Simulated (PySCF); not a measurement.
# Substituent effects on chemical shifts

Parent skeleton `[CH:1]1=[CH:2][CH2:3][GeH2:4][CH2:5]1`; one hydrogen on atom 4 is replaced by X. Hydrogens on one atom are averaged.

- geometry: PBE0-D3(BJ)/def2-SVP
- GIAO PBE0/pcSseg-1 shieldings
- run in PySCF 2.14
- a single conformation, non-relativistic, rapidly exchanging positions averaged, isolated molecule

Referencing at the same level of theory: 13C (σref 184.41) and 1H (σref 31.27) against TMS; GeMe4 for 73Ge (σref 1330.28).

Parent (X = H): C1/C2 140.6, C3/C5 16.2, Ge4 -124.2, H(C1)/H(C2) 6.09, H(C3)/H(C5) 1.72, H(Ge4) 4.29 ppm. Effects are Δδ = δ(X) − δ(H), positive for deshielding.

**Question.** Give Δδ (ppm) for X = CH2OCH3, cPr, CF=CF2, NMe2, iPr.

**Answer.** 
| X | SMILES | C1/C2 | C3/C5 | Ge4 | H(C1)/H(C2) | H(C3)/H(C5) | H(Ge4) |
| --- | --- | --- | --- | --- | --- | --- | --- |
| CH2OCH3 | CO[CH2][GeH]1[CH2]C=C[CH2]1 | +0.0 | -0.4 | +81.8 | -0.05 | -0.08 | +0.18 |
| cPr | C1=C[CH2][GeH]([CH]2CC2)[CH2]1 | +0.1 | +2.0 | +127.5 | +0.01 | -0.06 | -0.47 |
| CF=CF2 | FC(F)=[C](F)[GeH]1[CH2]C=C[CH2]1 | -0.6 | +3.3 | +65.7 | +0.03 | +0.10 | +0.55 |
| NMe2 | C[N](C)[GeH]1[CH2]C=C[CH2]1 | +0.3 | +1.0 | +170.2 | +0.10 | -0.25 | +0.66 |
| iPr | C[CH](C)[GeH]1[CH2]C=C[CH2]1 | +0.7 | -1.1 | +100.8 | +0.02 | -0.16 | +0.22 |

**Question.** Which position responds most, and to which substituents?

**Answer.** Ge4: from +65.7 ppm with CF=CF2 to +170.2 ppm with NMe2.

Cost: 6 timed runs behind this (PBE0/pcSseg-1 NMR shielding; inputs of 13 to 22 atoms) took 14 to 90 s of wall time each (median 55 s), on one thread of various Arm Neoverse and Intel Xeon processors. The hosts were shared with other jobs.
